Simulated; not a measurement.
`CC(=N)C[SiH3]` + H₂ → `CC=N` + `C[SiH3]`  (hydrogenolysis of a C–C bond)

Computed with an electronic-structure code on PBE0-D4/def2-TZVP structures; ΔE is electronic, products minus reactants. CBS: MP2 limit from def2 TZ/QZ plus the TZ coupled-cluster correction, frozen cores. This one scheme is used for every species. DFT in def2-TZVPP. B3LYP here is the variant with VWN-RPA as its local correlation; programs differ in this. Each species was taken in one conformer, which may not be the lowest.

```json
{"level": "PBE-D4", "ΔE (kcal/mol)": "-9.0", "difference from CCSD(T)/CBS": "0.6"}
{"level": "r2SCAN-D4", "ΔE (kcal/mol)": "-9.4", "difference from CCSD(T)/CBS": "0.2"}
{"level": "B3LYP-D4", "ΔE (kcal/mol)": "-10.1", "difference from CCSD(T)/CBS": "-0.5"}
{"level": "ωB97X-V", "ΔE (kcal/mol)": "-10.1", "difference from CCSD(T)/CBS": "-0.5"}
{"level": "ωB97M-V", "ΔE (kcal/mol)": "-10.1", "difference from CCSD(T)/CBS": "-0.5"}
{"level": "r2SCAN", "ΔE (kcal/mol)": "-10.1", "difference from CCSD(T)/CBS": "-0.5"}
{"level": "PBE0", "ΔE (kcal/mol)": "-11.8", "difference from CCSD(T)/CBS": "-2.2"}
{"level": "B3LYP", "ΔE (kcal/mol)": "-13.9", "difference from CCSD(T)/CBS": "-4.3"}
{"level": "MP2/def2-TZVPP", "ΔE (kcal/mol)": "-8.3", "difference from CCSD(T)/CBS": "1.3"}
{"level": "SCS-MP2/def2-TZVPP", "ΔE (kcal/mol)": "-10.1", "difference from CCSD(T)/CBS": "-0.5"}
{"level": "CCSD/def2-TZVPP", "ΔE (kcal/mol)": "-11.5", "difference from CCSD(T)/CBS": "-1.9"}
{"level": "HF/def2-QZVPP", "ΔE (kcal/mol)": "-16.5", "difference from CCSD(T)/CBS": "-6.9"}
{"level": "MP2/def2-QZVPP", "ΔE (kcal/mol)": "-8.0", "difference from CCSD(T)/CBS": "1.6"}
{"level": "SCS-MP2/def2-QZVPP", "ΔE (kcal/mol)": "-9.9", "difference from CCSD(T)/CBS": "-0.3"}
{"level": "HF/CBS(def2)", "ΔE (kcal/mol)": "-16.5", "difference from CCSD(T)/CBS": "-6.9"}
{"level": "CCSD/CBS(def2)", "ΔE (kcal/mol)": "-11.1", "difference from CCSD(T)/CBS": "-1.5"}
{"level": "CCSD(T)/CBS", "ΔE (kcal/mol)": "-9.6", "difference from CCSD(T)/CBS": "0"}
```

Largest T1 diagnostic among the species: 0.012.

In def2-TZVPP, CCSD(T) changes the Hartree–Fock value by +6.4 kcal/mol (the triples alone add +1.4 kcal/mol) and MP2 changes it by +8.2 kcal/mol. The D4 term adds +3.8 kcal/mol with B3LYP and +2.1 kcal/mol with PBE0; it sums over pairs of atoms, weighted by their polarisabilities, and B3LYP, whose exchange is more repulsive, gets the larger term.

CCSD(T)/CBS has its own doubt, a few kJ/mol and more with outer-core shells, so smaller differences from it don't rank the levels.

Wall times of runs on species here (2 to 14 atoms): CCSD(T)/def2-QZVPP single point, 0.15 s on 2 threads; PBE0-D4/def2-TZVPP single point (4 runs), 0.05 to 5.5 s each on 2 to 4 threads; r2SCAN-D4/def2-TZVPP single point (4 runs), 0.2 to 7.5 s each on 2 to 4 threads; wB97M-V/def2-TZVPP single point (4 runs), 0.15 to 18 s each on 2 to 4 threads; PBE0-D4/def2-TZVP relaxation (4 runs), 0.15 to 47 s each on 2 to 4 threads; MP2/def2-QZVPP single point (2 runs), 6.5 to 54 s each on 2 to 4 threads. They ran on Arm Neoverse V1 or Arm Neoverse V2 (where recorded). Some hosts were shared, so the times are rough. The program was a development build.
